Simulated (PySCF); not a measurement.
## Computed vibrations of ThO2(N2)5

ThO2(N2)5 (singlet). PySCF 2.14.0, RKS BP86, Th Stuttgart RSC 1997 with ECP60, O def2-SVP, N def2-SVP; non-relativistic Hamiltonian with scalar-relativistic core potentials where named; density fitting; no spin-orbit coupling. Central differences of gradients.

```xyz
13

Th    0.0000    0.0000    0.0000
O     0.0000    0.0000    1.9329
O     0.0000    0.0000   -1.9329
N     2.8362    0.0000    0.0000
N     3.9505    0.0000    0.0000
N     0.8764    2.6973    0.0000
N     1.2208    3.7572    0.0000
N    -2.2945    1.6671    0.0000
N    -3.1960    2.3221    0.0000
N    -2.2945   -1.6670    0.0000
N    -3.1961   -2.3220    0.0000
N     0.8764   -2.6973    0.0000
N     1.2208   -3.7572    0.0000
```

Run from Python with OMP_NUM_THREADS=4. Where DIIS fails, smearing, a level shift and second-order steps follow.
It took 4.1 min on 4 threads of Arm Neoverse V1, with other jobs on the host.

(1) What are the harmonic wavenumbers and infrared intensities?

(2) Is this a minimum?

Results:

(1) Modes are labelled in D5h; negative numbers are unstable modes, those under 60 cm⁻¹ near the noise; a finer grid moves soft modes by up to 10 cm⁻¹.
| cm⁻¹ | km/mol | symmetry |
| --- | --- | --- |
| -84 | – | e1' |
| -84 | – | e1' |
| 15 | 0.0 | e2'' |
| 15 | 0.0 | e2'' |
| 23 | 0.7 | a2'' |
| 27 | 0.1 | e1' |
| 27 | 0.1 | e1' |
| 32 | 0.0 | e1'' |
| 32 | 0.0 | e1'' |
| 38 | 0.0 | e2' |
| 38 | 0.0 | e2' |
| 112 | 0.0 | a2' |
| 121 | 0.9 | e1' |
| 121 | 0.9 | e1' |
| 123 | 0.0 | e2' |
| 123 | 0.0 | e2' |
| 132 | 0.0 | a1' |
| 134 | 1.7 | e1' |
| 134 | 1.7 | e1' |
| 137 | 0.0 | e2' |
| 137 | 0.0 | e2' |
| 192 | 0.0 | e2'' |
| 192 | 0.0 | e2'' |
| 194 | 1.1 | a2'' |
| 212 | 0.0 | e1'' |
| 212 | 0.0 | e1'' |
| 699 | 0.0 | a1' |
| 721 | 316.3 | a2'' |
| 2319 | 0.0 | e2' |
| 2319 | 0.0 | e2' |
| 2324 | 429.5 | e1' |
| 2324 | 429.5 | e1' |
| 2340 | 0.0 | a1' |

(2) No: 2 unstable; the lowest moves the atoms so:
```
Th   0.07 -0.04  0.00
O   -0.62  0.32  0.00
O   -0.62  0.32  0.00
N   -0.01 -0.04  0.00
N    0.00 -0.01  0.00
N    0.09 -0.03  0.00
N    0.02 -0.01  0.00
N    0.00  0.02  0.00
N    0.00  0.00  0.00
N    0.04 -0.07  0.00
N    0.01 -0.02  0.00
N    0.06  0.03  0.00
N    0.01  0.01  0.00
```
